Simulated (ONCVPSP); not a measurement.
## What one change does to a pseudopotential (radium, ONCV)

radium, optimised norm-conserving Vanderbilt (ONCV), made with ONCVPSP 4.0.1 (PBE, non-relativistic). Core [Xe] 4f14 5d10, reference 6s2 6p6 7s1 (charge +1). Waves: 6s+7s: rc 3.35 bohr, ncon 3, nbas 7, qcut 4.4 1/bohr, 2 projectors; 6p: rc 2.10 bohr, ncon 3, nbas 7, qcut 3.4 1/bohr, 1 projector; d scattering state at 0.05 Ha: rc 3.05 bohr, ncon 4, nbas 8, qcut 2.8 1/bohr, 2 projectors, debl 2.9 Ha. Local part: polynomial inside 2.00 bohr (lpopt 5, dvloc0 4 Ha). Core correction: none.

Change: p: rc 2.5.

Cutoffs: the cutoffs (Ha) at which the residual kinetic energy of the hardest occupied pseudo-wave falls to 1 and 0.1 mHa per electron; they do not see the model core or the augmentation charge, which bear on the density cutoff. Errors are all-electron minus pseudo energies relative to the spin-unpolarised reference configuration.

Task: Predict the effect on cutoff, ghosts and configuration errors.

Result: The potential gets softer (21 Ha and 45 Ha → 5.3 Ha and 24 Ha); of the 4 tests that both files solve, the error grows in 0 and shrinks in 1 by more than 15 % and 0.3 meV (median size 0.1 → 0.2 meV); neither file shows a bound ghost. A larger radius leaves more room for a smooth pseudo-wave, so fewer plane waves are needed.

| quantity | base | changed |
| --- | --- | --- |
| cutoff, loose | 21 Ha | 5.3 Ha |
| cutoff, tight | 45 Ha | 24 Ha |
| loose cutoff by channel | s 5.3 Ha, p 21 Ha | s 5.3 Ha, p 4.8 Ha |
| bound ghosts | none | none |
| GHOST(+) flags under 300 eV | none | none |
| error for 6s2 6p6 7s2, meV [ΔE -4.94 eV] | 0.0 | 0.0 |
| error for 6s2 6p6 7s0, meV [ΔE 9.15 eV] | +0.1 | +0.3 |
| error for 6s2 6p6 7s1.5, meV [ΔE -2.97 eV] | 0.0 | 0.0 |
| error for 6s2 6p6 6d1 7s0, meV [ΔE -0.19 eV] | +3.9 | +3.3 |
| s: phases at 3.41 bohr within 0.05 rad from the reference energy up to (Ha; the scan ends near 5) | 1.7 | 1.7 |
| d: phases at 3.10 bohr within 0.05 rad from the reference energy up to (Ha; the scan ends near 5) | 1.4 | 1.4 |

Two timed runs behind this took 4.2 s of wall time each, on one thread (processor not recorded).
